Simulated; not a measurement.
Ionisation ladder of palladium, from Pd III to Pd XII. Each ion is in the ground configuration listed by NIST, and IE = E(next ion) - E(this ion). Method: scalar-relativistic Kohn-Sham, SCAN, spin-polarised, spherical densities, finite nucleus; open shells are filled with parallel spins first (spin-orbit coupling, left out, can overturn this in heavy ions); meta-GGA in the generalised Kohn-Sham scheme; Fermi nuclear charge, rms radius 4.5318 fm; computed with a radial shooting solver on a logarithmic mesh with Libxc functionals.

species,configuration,E (hartree),"IE, Delta-SCF (eV)",-e(HOMO) (eV),HOMO,<r> HOMO (bohr),"IE, NIST (eV)",kind,error (eV)
Pd III,[Kr] 4d8,-5045.78767,33.061,26.407,4d down,1.38,32.930,semi-emp.,+0.131
Pd IV,[Kr] 4d7,-5044.57272,47.195,39.963,4d down,1.31,46,theory,+1.195
Pd V,[Kr] 4d6,-5042.83832,62.170,54.577,4d down,1.25,61,theory,+1.170
Pd VI,[Kr] 4d5,-5040.55363,85.205,76.562,4d up,1.19,84,theory,+1.105
Pd VII,[Kr] 4d4,-5037.42240,103.03,94.002,4d up,1.16,101,theory,+2.0
Pd VIII,[Kr] 4d3,-5033.63620,121.58,112.21,4d up,1.12,120,theory,+1.6
Pd IX,[Kr] 4d2,-5029.16820,140.79,131.11,4d up,1.09,141,theory,-0.2
Pd X,[Kr] 4d1,-5023.99417,160.48,150.59,4d up,1.06,160,theory,+0.6
Pd XI,[Kr],-5018.09649,241.06,229.94,4p,0.935,238.6,semi-emp.,+2.5
Pd XII,[Ar] 3d10 4s2 4p5,-5009.23782,263.49,252.35,4p down,0.921,260,theory,+3.5

Reference values: NIST Atomic Spectra Database (exp. = measured, semi-emp. = semi-empirical, theory = theoretical value adopted there). Errors are taken from the NIST values before rounding. The ionisation energy per charge of the ion left behind rises most, in proportion, at Pd XI ([Kr]), from 16.048 to 21.914 eV. Open shells are spherical and high-spin; term and fine-structure splittings are not resolved.

Run times: 11 timed runs behind this needed 0.2 to 4.8 s of wall time each (median 0.22 s), on one thread (processor not recorded).
